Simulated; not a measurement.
Consider the substitution at a C–C bond: `CCCCCCCCCCCC` + `C=CC(=O)O` → `C=CC(=O)OCCCC` + `CCCCCCCC`.

Calculated with an electronic-structure code (gas phase, PBE0-D4/def2-TZVP geometries, no zero-point term in ΔE). CCSD(T)/CBS adds triple-zeta CCSD(T) − MP2 to the extrapolated MP2 energy (def2 sets, frozen cores). DFT in def2-TZVPP. Each species was taken in one conformer, which may not be the lowest.

CCSD(T)/CBS gives +0.26 eV.

Problem. Another level gave +0.08 eV. Which?
A. ωB97M-V/def2-TZVPP
B. r2SCAN-D4/def2-TZVPP
C. PBE/def2-TZVPP
D. BHLYP/def2-TZVPP

Solution. D. BHLYP 0.08, ωB97M-V 0.24, r2SCAN-D4 0.19, PBE 0.13 eV.

Largest T1 diagnostic among the species: 0.015.

In def2-TZVPP, CCSD(T) changes the Hartree–Fock value by +0.23 eV (the triples alone add +0.01 eV) and MP2 changes it by +0.28 eV. Leaving LDA and LC-ωPBE aside and taking each functional with its dispersion term where it has one, the values, not all of them listed here, spread over 0.12 eV, from B2PLYP to PBE0-D4. LDA lies +0.12 eV from PBE without D4.

CCSD(T)/CBS has its own doubt, a few kJ/mol and more with outer-core shells, so smaller differences from it don't rank the levels.

Wall time of a run on species here: PBE0-D4/def2-TZVP vibrational analysis, 27 s. It ran on 4 threads of AMD EPYC 9R45. Shared host; development build.
